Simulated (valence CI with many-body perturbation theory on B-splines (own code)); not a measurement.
# Ds XCV: calculated level list

Calculated by configuration interaction combined with many-body perturbation theory (CI+MBPT): six valence electrons over a frozen Dirac-Fock core [Ne], radial functions for each j: 9 s, 9 p, 8 d, 6 f, 3 g, 1 h, with the one-electron correlation potential Σ1 (screened to all orders), the two-electron term Σ2, the three-electron term Σ3, Breit, model QED; selected single and double excitations, second order for the rest, scaled by the run's own slope (own B-spline code, finite nucleus).

The last digits are not significant, and no measured levels were compared; by estimate large intervals hold to a few tenths of a per cent, small ones and those within an open d or f shell to about a per cent. Among the levels kept, up to 1600 cm⁻¹ of a level comes from second order outside the variational space, and about a tenth of that is noise between levels of different J, which matters for small intervals.

Levels 1 to 45 of 48, with energies above the lowest level, (3s^2 3p1/2^2 3p3/2^2) J=2. "Leading %" is the weight of the configuration and term that name the level; weights of strongly mixed levels are sums over their largest components and can fall short, and the name can then belong to a minority configuration. In the jj column 3d3/2^4 stands for four electrons in 3d with j = 3/2. Lifetimes count E1, E2, E3, M1 and M2 decay at the calculated energies, and are blank where another channel may lead or the interval is too uncertain; long ones can be off by a factor of two.

| No. | Configuration | Term | J | E (eV) | Leading % | Leading jj | Lifetime | Second component |
| --- | --- | --- | --- | --- | --- | --- | --- | --- |
| 1 | 3s²3p⁴ | ³P | 2 | 0.0 | 67 | 3s^2 3p1/2^2 3p3/2^2 (100 %) |  | 33 % 3s²3p⁴ ¹D |
| 2 | 3s²3p⁴ | ¹S | 0 | 33.5 | 66 | 3s^2 3p1/2^2 3p3/2^2 (100 %) | 31.7 ms | 34 % 3s²3p⁴ ³P |
| 3 | 3s²3p³3d | ³D° | 2 | 396.4 | 33 | 3s^2 3p1/2^2 3p3/2 3d3/2 (100 %) | 38.5 ps | 19 % 3s²3p³3d ³F° |
| 4 | 3s²3p³3d | ³F° | 3 | 410.8 | 27 | 3s^2 3p1/2^2 3p3/2 3d3/2 (100 %) | 90.7 ps | 22 % 3s²3p³3d ³G° |
| 5 | 3s²3p³3d | ³D° | 1 | 412.0 | 37 | 3s^2 3p1/2^2 3p3/2 3d3/2 (100 %) | 17.3 ps | 27 % 3s²3p³3d ³P° |
| 6 | 3s²3p³3d | ³P° | 0 | 412.9 | 66 | 3s^2 3p1/2^2 3p3/2 3d3/2 (100 %) | 82.6 ms | 23 % 3s²3p³3d ⁵D° |
| 7 | 3s²3p²3d² | ³F | 2 | 810.4 | 41 | 3s^2 3p1/2^2 3d3/2^2 (100 %) | 13.2 ps | 20 % 3s²3p²3d² ⁵G |
| 8 | 3s²3p²3d² | ³P | 0 | 855.0 | 60 | 3s^2 3p1/2^2 3d3/2^2 (100 %) | 9.52 ps | 24 % 3s²3p²3d² ⁵D |
| 9 | 3s²3p³3d | ³F° | 4 | 897.3 | 52 | 3s^2 3p1/2^2 3p3/2 3d5/2 (100 %) | 1.54 ns | 23 % 3s²3p³3d ⁵D° |
| 10 | 3s²3p³3d | ³D° | 2 | 913.7 | 34 | 3s^2 3p1/2^2 3p3/2 3d5/2 (100 %) | 511 fs | 22 % 3s²3p³3d ¹D° |
| 11 | 3s²3p³3d | ³D° | 3 | 941.3 | 48 | 3s^2 3p1/2^2 3p3/2 3d5/2 (100 %) | 193 fs | 15 % 3s²3p³3d ³F° |
| 12 | 3s²3p³3d | ³D° | 1 | 961.8 | 31 | 3s^2 3p1/2^2 3p3/2 3d5/2 (100 %) | 299 fs | 29 % 3s²3p³3d ¹P° |
| 13 | 3s²3p²3d² | ³F | 3 | 1321.9 | 34 | 3s^2 3p1/2^2 3d3/2 3d5/2 (100 %) | 336 fs | 19 % 3s²3p²3d² ⁵G |
| 14 | 3s²3p²3d² | ³P | 2 | 1339.7 | 23 | 3s^2 3p1/2^2 3d3/2 3d5/2 (100 %) | 316 fs | 19 % 3s²3p²3d² ³F |
| 15 | 3s²3p²3d² | ¹G | 4 | 1344.7 | 27 | 3s^2 3p1/2^2 3d3/2 3d5/2 (100 %) | 313 fs | 22 % 3s²3p²3d² ³H |
| 16 | 3s²3p²3d² | ³P | 1 | 1350.8 | 38 | 3s^2 3p1/2^2 3d3/2 3d5/2 (100 %) | 304 fs | 29 % 3s²3p²3d² ⁵D |
| 17 | 3s²3p²3d² | ³F | 4 | 1846.5 | 35 | 3s^2 3p1/2^2 3d5/2^2 (100 %) | 171 fs | 13 % 3s²3p²3d² ⁵D |
| 18 | 3s²3p²3d² | ³P | 2 | 1864.0 | 23 | 3s^2 3p1/2^2 3d5/2^2 (100 %) | 156 fs | 16 % 3s²3p²3d² ¹D |
| 19 | 3s²3p²3d² | ³P | 0 | 1906.8 | 62 | 3s^2 3p1/2^2 3d5/2^2 (100 %) | 144 fs | 20 % 3s²3p²3d² ¹S |
| 20 | 3s²3p⁴ | ³P | 1 | 2665.2 | 100 | 3s^2 3p1/2 3p3/2^3 (100 %) | 4.63 ps |  |
| 21 | 3s²3p⁴ | ¹D | 2 | 2678.0 | 67 | 3s^2 3p1/2 3p3/2^3 (100 %) | 4.68 ps | 33 % 3s²3p⁴ ³P |
| 22 | 3s3p⁵ | ³P° | 2 | 3012.6 | 80 | 3s 3p1/2^2 3p3/2^3 (80 %) | 31.1 fs | 8 % 3s²3p³3d ³D° |
| 23 | 3s²3p³3d | ⁵D° | 1 | 3029.6 | 33 | 3s^2 3p1/2 3p3/2^2 3d3/2 (74 %) | 84.3 fs | 17 % 3s3p⁵ ¹P° |
| 24 | 3s²3p³3d | ³F° | 2 | 3042.4 | 40 | 3s^2 3p1/2 3p3/2^2 3d3/2 (95 %) | 1.76 ps | 30 % 3s²3p³3d ⁵D° |
| 25 | 3s²3p³3d | ⁵D° | 0 | 3045.1 | 55 | 3s^2 3p1/2 3p3/2^2 3d3/2 (100 %) | 5.02 ps | 25 % 3s²3p³3d ³P° |
| 26 | 3s²3p³3d | ³G° | 3 | 3053.1 | 38 | 3s^2 3p1/2 3p3/2^2 3d3/2 (100 %) | 538 fs | 25 % 3s²3p³3d ³F° |
| 27 | 3s²3p³3d | ³D° | 1 | 3056.6 | 26 | 3s^2 3p1/2 3p3/2^2 3d3/2 (65 %) | 41.1 fs | 22 % 3s3p⁵ ¹P° |
| 28 | 3s²3p³3d | ³G° | 4 | 3061.5 | 50 | 3s^2 3p1/2 3p3/2^2 3d3/2 (100 %) | 20.3 ps | 39 % 3s²3p³3d ¹G° |
| 29 | 3s²3p³3d | ³F° | 2 | 3089.0 | 69 | 3s^2 3p1/2 3p3/2^2 3d3/2 (98 %) | 154 fs | 18 % 3s²3p³3d ¹D° |
| 30 | 3s²3p³3d | ³D° | 3 | 3115.6 | 32 | 3s^2 3p1/2 3p3/2^2 3d3/2 (100 %) | 8.05 fs | 27 % 3s²3p³3d ¹F° |
| 31 | 3s²3p³3d | ³D° | 2 | 3134.7 | 31 | 3s^2 3p1/2 3p3/2^2 3d3/2 (86 %) | 4.84 fs | 22 % 3s²3p³3d ³P° |
| 32 | 3s²3p³3d | ³P° | 1 | 3146.6 | 27 | 3s^2 3p1/2 3p3/2^2 3d3/2 (92 %) | 6.18 fs | 22 % 3s²3p³3d ³D° |
| 33 | 3s²3p³3d | ³D° | 1 | 3171.9 | 24 | 3s^2 3p1/2 3p3/2^2 3d3/2 (67 %) | 2.96 fs | 21 % 3s3p⁵ ¹P° |
| 34 | 3s3p⁴3d | ⁵D | 2 | 3385.0 | 30 | 3s 3p1/2^2 3p3/2^2 3d3/2 (93 %) | 74.3 fs | 23 % 3s3p⁴3d ³D |
| 35 | 3s3p⁴3d | ⁵P | 1 | 3390.8 | 36 | 3s 3p1/2^2 3p3/2^2 3d3/2 (93 %) | 54.0 fs | 19 % 3s3p⁴3d ⁵D |
| 36 | 3s3p⁴3d | ⁵D | 3 | 3401.5 | 27 | 3s 3p1/2^2 3p3/2^2 3d3/2 (97 %) | 46.9 fs | 15 % 3s3p⁴3d ³F |
| 37 | 3s3p⁴3d | ³F | 4 | 3406.7 | 37 | 3s 3p1/2^2 3p3/2^2 3d3/2 (92 %) | 48.7 fs | 22 % 3s3p⁴3d ⁵F |
| 38 | 3s3p⁴3d | ³D | 1 | 3428.0 | 14 | 3s 3p1/2^2 3p3/2^2 3d3/2 (59 %) | 36.4 fs | 11 % 3s3p⁴3d ⁵P |
| 39 | 3s²3p²3d² | ⁵G | 2 | 3431.7 | 20 | 3s^2 3p1/2 3p3/2 3d3/2^2 (70 %) | 106 fs | 10 % 3s²3p²3d² ⁵F |
| 40 | 3s3p⁴3d | ³D | 1 | 3445.4 | 31 | 3s^2 3p1/2 3p3/2 3d3/2^2 (50 %) | 74.3 fs | 26 % 3s²3p²3d² ⁵F |
| 41 | 3s²3p²3d² | ³G | 3 | 3446.3 | 18 | 3s^2 3p1/2 3p3/2 3d3/2^2 (53 %) | 35.1 fs | 14 % 3s3p⁴3d ³G |
| 42 | 3s3p⁴3d | ³P | 0 | 3447.6 | 54 | 3s 3p1/2^2 3p3/2^2 3d3/2 (70 %) | 31.1 fs | 12 % 3s²3p²3d² ³P |
| 43 | 3s3p⁴3d | ³D | 2 | 3461.0 | 28 | 3s 3p1/2^2 3p3/2^2 3d3/2 (81 %) | 28.3 fs | 15 % 3s3p⁴3d ¹D |
| 44 | 3s²3p²3d² | ³H | 4 | 3471.9 | 36 | 3s^2 3p1/2 3p3/2 3d3/2^2 (93 %) | 21.3 fs | 17 % 3s²3p²3d² ¹G |
| 45 | 3s²3p²3d² | ⁵G | 3 | 3473.4 | 21 | 3s^2 3p1/2 3p3/2 3d3/2^2 (67 %) | 8.28 fs | 14 % 3s²3p²3d² ³F |

The ionisation energy to 3s²3p³ ²P°3/2 of the next ion comes out as 15265 eV (NIST: 15300 ± 400 eV (theoretical)). All 48 levels together are meant to be complete up to 3537.6 eV.

The calculation behind this took 6.9 min (wall time) on one thread of Intel Xeon at 2.3 GHz. The host was shared with other jobs, which can slow a run.
